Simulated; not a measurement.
Species: SrCl, charge 0, doublet. SrCl (SMILES [Cl][Sr], doublet).
B3LYP-D3(BJ)/def2-TZVP minimum from the program:
```xyz
2

Sr     0.0000     0.0000    -0.8032
Cl     0.0000     0.0000     1.7955
```
Charge 0, spin multiplicity 2.

Property: atomisation energy (electronic, to ground-state atoms), in kJ/mol. UHF or UKS for unpaired electrons; spin-orbit terms are left out. Correlated methods leave the cores frozen (noble-gas shells, and filled d and f shells in the p block). Past Kr the def2 sets carry scalar-relativistic core potentials. CBS(X,Y): correlation extrapolated as X^-3, Hartree-Fock from the larger set. A bracket is a step between two methods taken in the basis named. Where a partner has so few electrons that a lower coupled-cluster level is exact, that level stands in. The restricted determinant of Sr ([Sr], singlet) is unstable towards broken spin symmetry in at least one set run. The spin of ClSr ([Cl][Sr], doublet) was assumed, and the state is the lowest solution found for it.

CCSD(T)/CBS(def2-TZVPP,def2-QZVPP) + [CCSDT(Q) - CCSD(T)]/def2-QZVPP + [CCSDTQ - CCSDT(Q)]/def2-SVP gives 423.7 kJ/mol.

What does PBE/def2-TZVPD give here, and how do the other levels compare?

PBE gives 417.0 kJ/mol, 6.7 kJ/mol below it. Differences of the others: r2SCAN/def2-TZVPD 19.5; B3LYP/def2-TZVPD -27.4; PBE0/def2-TZVPD -8.4; wB97M-V/def2-TZVPD -23.7; B2PLYP/def2-TZVPD -22.9; CCSD(T)/CBS(def2-TZVPP,def2-QZVPP) 0.1 kJ/mol.
